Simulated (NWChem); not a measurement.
Molecule: InNH5Cl; SMILES of its parts N.[Cl][InH2]

```xyz
8

In    -0.4923    -0.4726    -0.0123
H     -1.0908    -1.2248     1.4201
H     -0.9502    -0.6408    -1.6668
Cl     0.4754     1.7010     0.4432
N      1.7504    -1.2294    -0.0526
H      2.0952    -1.5815    -0.9451
H      2.0200    -1.8886     0.6768
H      2.2117    -0.3352     0.1381
```
Atoms are numbered in this order, from 1.

Computed with NWChem. Coordinates come from a PBE0/def2-SVP optimisation. def2 effective core potentials on In; no spin-orbit coupling. Static field.

Q: What does the run give for PBE/def2-SVPD? Quantities: isotropic polarisability (bohr³); anisotropy (bohr³).

A: 
```yaml
isotropic polarisability (bohr³): 70.2
anisotropy (bohr³): 9.2
```
